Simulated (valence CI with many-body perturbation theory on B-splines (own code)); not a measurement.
The numbers below are computed, except where a source is named.
# Hyperfine factors and g values of Fr56+

Method: valence CI with perturbative core correlation (CI+MBPT): three valence electrons over a frozen Dirac-Fock core [Ar] 3d10, a basis of 11 s, 11 p, 10 d, 8 f, 5 g, 2 h functions for each j, with the one-electron correlation potential Σ1 (screened to all orders), the two-electron term Σ2, the three-electron term Σ3, Breit, model QED; selected single and double excitations, second order for the rest, scaled by the run's own slope (own B-spline code, finite nucleus).

No measured spectrum was set against this ion. As an estimate, large intervals hold to a few tenths of a per cent, small ones and those within an open d or f shell to about a per cent.

A/g_I is the dipole constant over the nuclear g factor μ/I (μ in nuclear magnetons, uniformly magnetised nucleus), B/Q the quadrupole constant per barn. Both hold the static response of the core; the bare values leave it out. Large factors of s and p1/2 electrons are usually good to 5 to 10 %; those of open d and f shells near neutrality can be off by tens of per cent, and small factors of p3/2, d and f electrons come from cancelling terms and can be off by a factor of two or in sign, in half-filled shells by more. B is blank for J = 1/2, where it vanishes, and for nearly pure S terms. Energies count from the lowest level.

Levels are named by their leading jj configuration (3d3/2^4 stands for four electrons in 3d with j = 3/2), which in mixed levels can hold well under half, so a name can repeat and another be missing. Letters in brackets count levels of one name in rising energy.

```csv
Level,E (Ry),g,A/g_I (MHz),A/g_I bare,B/Q (MHz/b),B/Q bare
(4s^2 4p1/2) J=1/2,0.000,0.655,1330000,1300000,,
(4s 4p1/2^2) J=1/2,9.730,2.102,3880000,3770000,,
(4s^2 4p3/2) J=3/2,17.164,1.326,115000,111000,240000,234000
(4s 4p1/2 4p3/2) J=3/2 [a],25.591,1.638,851000,826000,195000,190000
(4s 4p1/2 4p3/2) J=5/2,26.398,1.341,1110000,1080000,196000,191000
(4s 4p1/2 4p3/2) J=3/2 [b],27.490,0.998,52700,51000,131000,128000
(4s 4p1/2 4p3/2) J=1/2,27.665,1.273,-1510000,-1470000,,
(4s^2 4d3/2) J=3/2,32.534,0.805,44000,44500,41100,40800
(4s^2 4d5/2) J=5/2,35.948,1.201,40200,40200,41100,40700
(4p1/2^2 4p3/2) J=3/2,37.169,1.317,116000,113000,226000,220000
(4s 4p1/2 4d3/2) J=3/2 [a],40.207,0.507,-342000,-332000,45900,45300
(4s 4p1/2 4d3/2) J=5/2,40.951,1.025,1060000,1030000,21200,21500
(4s 4p1/2 4d3/2) J=1/2,42.154,0.411,-1640000,-1590000,,
(4s 4p1/2 4d3/2) J=3/2 [b],42.343,1.268,1050000,1020000,30000,29400
(4s 4p3/2^2) J=5/2,43.268,1.436,869000,845000,51800,50500
(4s 4p1/2 4d5/2) J=5/2 [a],44.533,1.361,372000,364000,43900,43300
(4s 4p3/2^2) J=1/2,44.804,1.937,3910000,3800000,,
(4s 4p3/2^2) J=3/2,45.105,1.196,-639000,-622000,-36500,-35600
(4s 4p1/2 4d5/2) J=7/2,45.111,1.239,754000,734000,13400,13700
(4s 4p1/2 4d5/2) J=5/2 [b],45.666,1.034,-8530,-6740,50600,49700
(4s 4p1/2 4d5/2) J=3/2,45.823,1.110,-926000,-897000,18400,18300
(4p1/2^2 4d3/2) J=3/2,51.466,0.779,57700,56500,43200,42900
(4s^2 4f5/2) J=5/2,51.732,0.852,2940,4280,17300,15800
(4s^2 4f7/2) J=7/2,52.853,1.139,16500,17100,15900,13800
(4p1/2 4p3/2^2) J=3/2,54.008,1.437,-125000,-121000,17300,16800
(4p1/2 4p3/2^2) J=5/2,54.120,1.178,368000,358000,16000,15600
(4p1/2 4p3/2^2) J=1/2,54.829,0.658,1330000,1290000,,
(4p1/2^2 4d5/2) J=5/2,55.628,1.191,5090,7480,36200,35800
(4s 4p3/2 4d3/2) J=3/2 [a],58.154,1.296,480000,466000,-5160,-5490
(4s 4p3/2 4d3/2) J=1/2 [a],58.166,2.261,1920000,1860000,,
(4s 4p3/2 4d3/2) J=5/2 [a],58.180,1.242,579000,563000,82800,80500
(4s 4p3/2 4d3/2) J=7/2,58.550,1.238,616000,600000,248000,242000
(4s 4p3/2 4d3/2) J=3/2 [b],59.613,0.979,147000,144000,-130000,-127000
(4s 4p3/2 4d3/2) J=1/2 [b],60.240,0.583,681000,664000,,
(4s 4p3/2 4d3/2) J=5/2 [b],60.252,0.950,-215000,-209000,159000,156000
(4s 4p1/2 4f5/2) J=5/2 [a],60.285,0.715,-221000,-214000,11600,10200
(4s 4p3/2 4d5/2) J=9/2,60.731,1.326,485000,473000,290000,283000
(4s 4p1/2 4f5/2) J=7/2,60.864,1.001,718000,698000,-11000,-11700
(4s 4p1/2 4f5/2) J=5/2 [b],61.286,1.055,500000,487000,35400,33700
(4s 4p1/2 4f5/2) J=3/2,61.347,0.639,-1020000,-988000,-3540,-4030
```

The run behind this needed 1.7 min (wall time) on one thread of Arm Neoverse V1. The host was shared, so the time is rough.
